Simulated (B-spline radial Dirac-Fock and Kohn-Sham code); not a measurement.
## Pa²⁺: photoemission with 41.5 eV photons

System: Pa²⁺ in the configuration [Rn] 5f2 6d1.

These are calculated numbers from a radial B-spline solver; the model is Dirac-Hartree-Slater photoionisation with all multipoles and Dirac-Fock thresholds. The asymmetry parameter β is from the dipole term alone. Kinetic energies are from the vacuum level. Open shells are spread statistically over j, without multiplet splitting.

```
  subshell  electrons  binding (eV)  kinetic (eV)  σ (kb)     β
O6 (5f5/2)       0.86         18.81         22.69    2460  0.52
O7 (5f7/2)       1.14         18.20         23.30    3360  0.49
P3 (6p3/2)          4         37.46          4.04    2790  1.93
P4 (6d3/2)        0.4         17.15         24.35     278  1.00
P5 (6d5/2)        0.6         16.77         24.73     360  1.27
```

Branching ratios of the spin-orbit partners (statistical value in brackets): 5f 1.36 (1.33), 6d 1.29 (1.50).

At such low photon energies correlation between channels can change these cross sections by tens of per cent.

Run: 15 s of CPU time on 1 thread of Neoverse-N1 (shared host), peak memory 0.53 GiB.
